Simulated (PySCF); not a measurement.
Job file and geometry (Å, from GFN2-xTB) of an NMR shielding run on SMILES C1(=C)CC[N]([GeH3])[SiH2]C1, C5H13GeNSi, GIAO PBE0/pcSseg-1 NMR shielding, non-relativistic, gas phase in PySCF; density fitting, a coarse starting grid and PySCF grid level 2 are the driver's defaults:

```
$ OMP_NUM_THREADS=1 python probes_run.py task.json out

{"job": {"kind": "nmr", "xc": "PBE0", "basis": "pcSseg-1"}, "charge": 0, "multiplicity": 1}
C     -2.834308    -0.063331    -0.451179
C     -1.753271    -0.113223     0.312046
C     -0.972967     1.113171     0.682662
C      0.304043     1.208215    -0.157222
N      1.223646     0.116975     0.119573
Ge     2.996159     0.465624    -0.134124
Si     0.601960    -1.495502     0.027965
C     -1.137939    -1.382217     0.788711
H     -3.365053    -0.954962    -0.739801
H     -3.238289     0.868873    -0.809697
H     -1.567342     2.013037     0.513650
H     -0.689641     1.069811     1.736788
H      0.024398     1.231821    -1.219689
H      0.811519     2.155083     0.070782
H      3.760754    -0.652443     0.489087
H      3.365144     0.580644    -1.589563
H      3.266258     1.785509     0.527744
H      1.513030    -2.334035     0.809751
H      0.489763    -1.988636    -1.357248
H     -1.745625    -2.241459     0.513248
H     -1.061157    -1.366013     1.876411
```

Task: What does the program print?

Result: 
```
coarse grid: 76984 points
cycle   1  E = -2618.5528291401  dE =  2.711e-01  |g| = 9.715e-01  |ddm| = 4.275e+00
cycle   2  E = -2618.4836122520  dE =  6.922e-02  |g| = 1.086e+00  |ddm| = 1.332e+00
cycle   3  E = -2618.6437132009  dE = -1.601e-01  |g| = 1.981e-01  |ddm| = 9.502e-01
cycle   4  E = -2618.6512682391  dE = -7.555e-03  |g| = 7.107e-02  |ddm| = 2.339e-01
cycle   5  E = -2618.6522365885  dE = -9.683e-04  |g| = 1.137e-02  |ddm| = 7.486e-02
cycle   6  E = -2618.6522629991  dE = -2.641e-05  |g| = 5.276e-03  |ddm| = 1.390e-02
cycle   7  E = -2618.6522694977  dE = -6.499e-06  |g| = 1.161e-03  |ddm| = 5.472e-03
final grid: 161832 points
cycle   8  E = -2618.6523340435  dE =  3.102e-07  |g| = 1.726e-03  |ddm| = 3.794e-03
cycle   9  E = -2618.6523325901  dE =  1.453e-06  |g| = 2.961e-03  |ddm| = 4.270e-03
cycle  10  E = -2618.6523347766  dE = -2.187e-06  |g| = 1.958e-04  |ddm| = 2.650e-03
cycle  11  E = -2618.6523347860  dE = -9.369e-09  |g| = 3.829e-05  |ddm| = 2.273e-04
cycle  12  E = -2618.6523347863  dE = -2.547e-10  |g| = 9.521e-06  |ddm| = 3.653e-05
converged SCF energy = -2618.6523347863

GIAO shielding tensors (ppm)
atom      isotropic    diamagn.    paramagn.     s11        s22        s33       span
  0 C       74.425     250.983    -176.558    -23.833    103.926    143.183    167.016
  1 C       32.055     262.852    -230.797    -93.575     23.546    166.195    259.771
  2 C      141.551     247.361    -105.810    136.952    141.182    146.520      9.568
  3 C      129.184     245.724    -116.540    112.100    123.146    152.305     40.205
  4 N      248.516     332.078     -83.562    221.727    253.481    270.338     48.612
  5 Ge    1452.620    2754.831   -1302.211   1316.380   1366.867   1674.613    358.232
  6 Si     378.835     881.352    -502.517    344.819    359.627    432.059     87.240
  7 C      160.607     252.317     -91.710    148.776    151.298    181.748     32.972
  8 H       26.667      31.011      -4.343     23.669     25.054     31.279      7.611
  9 H       26.694      31.317      -4.623     23.288     25.273     31.522      8.234
 10 H       29.481      32.043      -2.562     25.057     28.162     35.224     10.167
 11 H       29.567      31.315      -1.748     27.033     27.976     33.692      6.659
 12 H       28.605      32.262      -3.657     23.781     27.807     34.228     10.447
 13 H       28.533      32.021      -3.488     21.997     30.276     33.325     11.328
 14 H       27.305      28.761      -1.456     20.285     23.290     38.339     18.054
 15 H       27.201      28.369      -1.167     20.146     22.506     38.952     18.806
 16 H       27.458      28.818      -1.360     20.571     23.290     38.514     17.942
 17 H       26.914      30.587      -3.673     22.796     25.935     32.011      9.215
 18 H       26.944      30.398      -3.454     22.568     25.435     32.830     10.262
 19 H       30.044      31.660      -1.617     26.096     28.170     35.865      9.769
 20 H       29.758      30.635      -0.877     26.909     26.956     35.410      8.500
```

Relativistic effects, spin–orbit coupling among them, are left out; they matter for Ge and for the light atoms bonded to it.

Size and cost of the density-fitted run: 232 basis functions, 99 s wall time on 1 thread of an Arm Neoverse N1, shared host; peak memory 1 GiB.
